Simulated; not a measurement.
Reactions of `C=C[SiH3]`.

Gas-phase electronic energies from the program, PBE0-D4/def2-TZVP geometries. CCSD(T)/CBS is the MP2 limit (def2-TZVPP, def2-QZVPP) plus CCSD(T) − MP2 in def2-TZVPP, frozen cores. This one scheme is used for every species, atoms too. Functionals use def2-TZVPP. No spin–orbit coupling; open shells (•) take unrestricted orbitals. Spin–orbit coupling would lower the free atoms: a little for C, Si. def2 core potentials past Kr. Bonds to Te are less sure, by a few kJ/mol each and by 10 to 20 or more in all where they break to atoms, as the def2 sets lack core-valence functions. One conformer a species, not always the lowest.

```
                                                                    reaction  PBE-D4 (kJ/mol)  CCSD(T)/CBS(def2) (kJ/mol)
                                             `C=C[SiH3]` → 2 C• + 6 H• + Si•             3259                        3237
                             `C=C[SiH3]` + `O[SiH]` → `[SiH]O[SiH3]` + `C=C`              -80                         -94
`C=C[SiH3]` + `O[SiH](O)N[SiH](Cl)Cl` → `C=C[SiH2]N[SiH](Cl)Cl` + `O[SiH2]O`               19                          19
                                              `C=C[SiH3]` → `C=C` + `[SiH2]`              240                         235
                                   `C=C[SiH3]` + `CSS` → `CSS[SiH3]` + `C=C`              -59                         -60
                          `C=C[SiH3]` + `O=C[TeH]` → `O=C[Te][SiH3]` + `C=C`              -63                         -62
               `C=C[SiH3]` + `CS[SiH](Cl)Cl` → `C=C[SiH2]S[SiH](Cl)Cl` + CH₄             -129                        -130
                                        `C=C[SiH3]` + CH₃SH → `C=CSC` + SiH₄               17                          28
```

Largest T1 diagnostic: 0.016, for `O=C[TeH]`.

Wall times of runs on species here (3 to 14 atoms): PBE-D4/def2-TZVPP single point (18 runs), 0.3 to 10 s each on 2 to 4 threads, plus one NVIDIA H100 GPU for 3 of the runs; PBE0-D4/def2-TZVP vibrational analysis (14 runs), 0.9 s to 8.4 min each on 2 to 4 threads. They ran on various AMD EPYC, Arm Neoverse and Intel Xeon processors (where recorded). Some hosts and some GPUs were shared, so the times are rough. The program was a development build.
